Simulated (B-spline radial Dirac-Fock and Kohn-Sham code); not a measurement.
## Bh 4f7/2: cross section and angular parameters

System: atomic bohrium, configuration 1s2 2s2 2p6 3s2 3p6 3d10 4s2 4p6 4d10 4f14 5s2 5p6 5d10 5f14 6s2 6p6 6d5 7s2 (predicted ground configuration); threshold 807.5 eV (orbital energy of the model). Method: Dirac-Hartree-Slater photoionisation with a Latter tail; cross sections with all multipoles, angular parameters from the dipole term and its interference with E2. Computed with an atomic code on a B-spline grid.

For linearly polarised light dσ/dΩ = σ/(4π) [1 + β P₂(cos θ) + (δ + γ cos²θ) sin θ cos φ], with θ from the polarisation vector and φ the angle between the beam and the projection of the electron momentum on the plane normal to the polarisation.

```csv
hν (eV),σ (kb),β,γ,δ
1000,1970,0.465,-0.020,-0.004
1230,1260,0.448,-0.070,-0.009
1253.6,1210,0.466,-0.075,-0.008
1486.9,823,0.637,-0.100,0.005
2000,386,0.875,-0.057,0.039
2460,215,0.978,0.039,0.064
2660,171,1.006,0.087,0.074
2720,?,?,?,?
3650,63.9,1.067,0.345,0.114
4430,33.8,1.069,0.541,0.142
5414.7,17.0,1.050,0.763,0.175
6080,11.3,1.032,0.899,0.197
8430,3.43,0.960,1.297,0.272
8690,3.06,0.952,1.334,0.281
10000,1.79,0.913,1.504,0.322
10900,1.29,0.888,1.608,0.349
11700,0.975,0.866,1.692,0.374
13500,0.553,0.821,1.859,0.428
15000,0.362,0.788,1.977,0.471
```

Question: Give the values at 2720 eV.

Answer: σ = 160 kb, β = 1.013, γ = 0.102, δ = 0.076.
